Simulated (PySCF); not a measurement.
Compound: C₅H₄N₃ (doublet state).
SMILES with atom numbers: `[N:1]#[C:2]/[CH:3]=[C:4](\[C:5]#[N:6])[CH:7][NH2:8]` (hydrogens: H9 on C3; H10 on C7; H11, H12 on N8)

Structure used (GFN2-xTB), in Å, numbered top down from 1:
```
atom  x, y, z in Å
N1     3.529   -0.429    0.240
C2     2.380   -0.520    0.169
C3     1.009   -0.669    0.090
C4     0.135    0.421   -0.033
C5     0.692    1.724   -0.091
N6     1.124    2.784   -0.139
C7    -1.247    0.348   -0.101
N8    -1.965   -0.793   -0.067
H9     0.632   -1.681    0.130
H10   -1.815    1.262   -0.198
H11   -1.507   -1.680    0.051
H12   -2.967   -0.769   -0.076
```

The hyperfine couplings belong to this conformer and change with its torsions.

Computed with PySCF, UKS B3LYP, pcH-1 on C H N, non-relativistic, mean-field spin-orbit, GIAO. The structure is a single GFN2-xTB conformer in the gas phase; no vibrational or solvent corrections. Couplings are sensitive to structure, and on GFN2-xTB geometries they can be far from those on DFT ones. No stability test was run, so a lower SCF solution isn't excluded.

(1) Match the computed a_iso(13C) values +47.4, -41.7, -32.4, +25.0, +2.8 MHz with the sites C2; C3; C4; C5; C7.

## Answers

(1) 
```csv
site,a_iso (MHz),ρ(0) (bohr⁻³),position,distance from C3 (Å),spin population,largest |T| (MHz)
C2,-41.7,-0.0371,1 bond from C3,1.38,-0.15,15.0
C3,+47.4,+0.0422,largest spin population,0.00,+0.58,89.9
C4,-32.4,-0.0289,1 bond from C3,1.40,-0.12,9.6
C5,+2.8,+0.0025,2 bonds from C3,2.42,+0.01,0.3
C7,+25.0,+0.0223,2 bonds from C3,2.48,+0.34,57.7
```

ρ(0) is the spin density at the nucleus and T the dipolar tensor. The largest Mulliken spin populations are on C3 (+0.58), C7 (+0.34), N1 (+0.26) and C2 (-0.15). Three atoms exceed +0.15. The angles at C3 add up to 360.0°, so it is planar.

H11 and H12 aren't averaged: N8 is flat or nearly so (angle sum 360°), and its turn about the short N8–C7 bond (1.35 Å) is taken as slow.

The SMILES `N#C/C=C(\C#N)[CH]N` draws the unpaired electron on C7, whose computed spin population is only +0.34.

Hardware: an Arm Neoverse V2 with one thread (shared host). Cost: 43 s (grids of density and orbitals included), 0.92 GiB resident at most.
